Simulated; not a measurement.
`N[SiH2][CH2][GeH3]` + H–F → `N[SiH2]CF` + GeH₄  (substitution at a C–Ge bond)

Isolated molecules relaxed with PBE0-D4/def2-TZVP; ΔE leaves out vibrations. CCSD(T)/CBS is the MP2 limit (def2-TZVPP, def2-QZVPP) plus CCSD(T) − MP2 in def2-TZVPP, frozen cores. This one scheme is used for every species. For Ge outer-core shells are correlated without core-valence functions, which leaves a few kJ/mol of doubt a bond. Scalar relativity is left out up to krypton. One conformer a species, not always the lowest.

`N[SiH2][CH2][GeH3]`:

Cartesian coordinates in Å:
```
N -0.655 0.581 -1.879
Si 0.621 -0.343 -1.193
C 0.961 -0.044 0.623
Ge -0.654 -0.091 1.727
H -1.619 0.341 -1.716
H -0.548 1.562 -2.073
H 0.253 -1.775 -1.352
H 1.854 -0.037 -1.970
H 1.443 0.927 0.770
H 1.654 -0.809 0.990
H -1.529 -1.298 1.336
H -0.302 -0.206 3.221
H -1.480 1.191 1.515
```

H–F:

Z-matrix (Å, degrees):
```
F
H 1 0.920
```

`N[SiH2]CF`:

```xyz
10

N    -1.376    0.499   -0.686
Si   -0.396   -0.055    0.611
C     1.303   -0.478   -0.100
F     1.845    0.663   -0.699
H    -2.374    0.564   -0.572
H    -1.033    1.251   -1.264
H    -0.184    0.915    1.726
H    -1.019   -1.282    1.177
H     2.000   -0.819    0.673
H     1.234   -1.257   -0.866
```

GeH₄:

```xyz
5

Ge    0.000    0.000    0.000
H     1.495   -0.046   -0.341
H    -0.595   -1.409   -0.118
H    -0.718    0.941   -0.975
H    -0.182    0.514    1.434
```

```tsv
level	ΔE (kJ/mol)
HF/def2-TZVPP	76.7
CCSD/def2-TZVPP	105.0
```

What does CCSD(T)/CBS give? (Best estimate.)

Computed: +113.1 kJ/mol. The listed levels differ from it by -36.4, -8.1 kJ/mol.

Largest T1 diagnostic among the species: 0.012.

The D4 term adds +11.8 kJ/mol with B3LYP and +6.6 kJ/mol with PBE0; it sums over pairs of atoms, weighted by their polarisabilities, and B3LYP, whose exchange is more repulsive, gets the larger term. From PBE to PBE0 (25 % exact exchange), in def2-TZVPP and without D4, ΔE moves by +7.5 kJ/mol.

B3LYP here is the variant with VWN-RPA as its local correlation; programs differ in this.

CCSD(T)/CBS has its own doubt, a few kJ/mol and more with outer-core shells, so smaller differences from it don't rank the levels.

Wall-clock times of runs on species here (2 to 13 atoms): PBE0-D4/def2-TZVPP single point (4 runs), 0.15 to 3.4 s each on 2 to 4 threads; PBE0-D4/def2-TZVP vibrational analysis (3 runs), 1.2 s to 2.2 min each on 2 threads; CCSD(T)/def2-QZVPP single point (2 runs), 0.75 to 33 s each on 2 threads; PBE0-D4/def2-TZVP relaxation (4 runs), 0.76 to 55 s each on 2 to 4 threads; MP2/def2-QZVPP single point (2 runs), 22 to 34 s each on 2 to 4 threads; CCSD(T)/def2-TZVPP single point (4 runs), 0.25 s to 3.9 min each on 2 to 4 threads. The processor was Arm Neoverse V2 (where recorded). Some hosts were shared, and the program was a development build.
